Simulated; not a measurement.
Effect of the nuclear size on the nobelium ion No+, [Rn] 5f14 7s1. All-electron calculation, Dirac Kohn-Sham, exchange-only LDA, spin-unpolarised, spherical densities, finite nucleus; Fermi nuclear charge, rms radius 5.9 fm. Program: a radial shooting solver on a logarithmic mesh with Libxc functionals. The rms radius is varied about that value; shifts are against it.

rms radius (fm)  total energy shift (eV)  density at nucleus (e/bohr^3)  1s1/2 shift (meV)  2s1/2 shift (meV)  5p1/2 shift (meV)  6s1/2 shift (meV)  6p1/2 shift (meV)  7s1/2 shift (meV)  7p1/2 (empty) shift (meV)
4.784                               -341                       1.68e+07            -127000             -24000              -48.5              -87.2              -5.20              -6.72                      0.940
5.4329                              -145                      1.531e+07             -54200             -10200              -20.7              -37.1              -2.22              -2.85                      0.399
5.8989                                 0                      1.443e+07              0.000              0.000              0.000              0.000              0.000              0.000                      0.000
6.2174                               101                      1.388e+07              37700               7110               14.4               25.8               1.55               1.98                     -0.277
7.3677                               477                      1.227e+07             178000              33600               68.6                122               7.41               9.36                      -1.30

Slopes of the eigenvalues against <r^2> in GHz/fm^2, as finite differences over the two radii next to the reference (eigenvalue slopes, not the field-shift constants of lines): 1s1/2 2430000, 2s1/2 458000, 5p1/2 929, 6s1/2 1660, 6p1/2 99.9, 7s1/2 128, 7p1/2 (empty) -17.9.

Timing: 5 timed runs behind this took 0.24 s of wall time each, on one thread (processor not recorded).
